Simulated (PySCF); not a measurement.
**Löwdin shares of the frontier orbitals**

Species: C₃H₁₀NPSi.
Z-matrix (Å and degrees, GFN2-xTB geometry), rows numbered from 1:
```
C 
P   1  1.8442
N   2  1.5605  1  123.24
C   2  1.8226  1  108.40  3   161.04
C   4  1.5640  2   63.58  1   102.55
Si  5  1.8824  2  125.73  4   109.18
H   1  1.0896  2  107.77  3    53.15
H   1  1.0904  2  108.56  3   -64.43
H   1  1.0846  2  111.44  3   174.27
H   3  1.0118  2  114.38  1    57.40
H   4  1.0814  2  121.44  5  -105.89
H   4  1.0831  2  117.87  5   106.57
H   5  1.0862  2  110.54  4  -106.24
H   6  1.4630  5  107.79  2  -170.40
H   6  1.4678  5  110.04  2   -52.18
H   6  1.4623  5  109.89  2    68.17
```

Method: TDDFT PBE0/def2-SVPD, vertical, gas phase, core orbitals frozen in the response in PySCF.

Frontier orbitals with the atoms that hold most of them (Löwdin shares over 4%, at most four atoms; ? is withheld):

| orbital | ε (eV) | atoms |
| --- | --- | --- |
| LUMO+2 | 0.83 | Si6 32%, H14 11%, C5 8%, P2 7% |
| LUMO+1 | 0.66 | Si6 36%, H14 11%, H15 10%, H16 10% |
| LUMO | 0.20 | ? |
| HOMO | ? | N3 51%, P2 17%, C4 15%, H10 6% |
| HOMO-1 | -7.22 | ? |
| HOMO-2 | -8.91 | C5 26%, C4 15%, P2 12%, N3 11% |
| HOMO-3 | -8.95 | N3 21%, P2 20%, C5 16%, C4 13% |

(1) Give the leading atoms of the HOMO-1.

(2) Give the leading atoms of the LUMO.

(3) What is the HOMO energy, and the HOMO–LUMO gap?

Results:

(1) N3 (bonded to P and H) 55%; P2 (bonded to 3 C and N) 15%; C5 (bonded to C, P, Si and H) 8%; H10 (bonded to N) 7%.

(2) Si6 (bonded to C and 3 H) 20%; C1 (bonded to P and 3 H) 14%; P2 (bonded to 3 C and N) 10%; C4 (bonded to C, P and 2 H) 9%. By element: carbon 23% or more, silicon 20%, phosphorus 10%.

(3) ε(HOMO) = -6.33 eV; the gap is 6.52 eV (0.2397 hartree).

The HOMO–LUMO gap is 6.52 eV. Where does the response calculation put the lowest singlet, and from which orbitals?

S1 is at 5.36 eV (f = 0.045), 1.17 eV below the gap, made of HOMO→LUMO (86%). 

Next come S2 at 5.91 eV (f 0.022), HOMO→LUMO+1 (70%); S3 at 6.10 eV (f 0.0016), HOMO→LUMO+2 (56%), HOMO→LUMO+1 (13%), HOMO→LUMO+3 (11%); S4 at 6.29 eV (f 0.024), HOMO-1→LUMO (61%), HOMO→LUMO+5 (10%); S5 at 6.40 eV (f 0.0028), HOMO→LUMO+3 (75%), HOMO→LUMO+2 (12%).

Time and hardware: the TDDFT PBE0/def2-SVPD run behind this (16 atoms in its input) took 57 s (wall time) on one thread (processor not recorded).
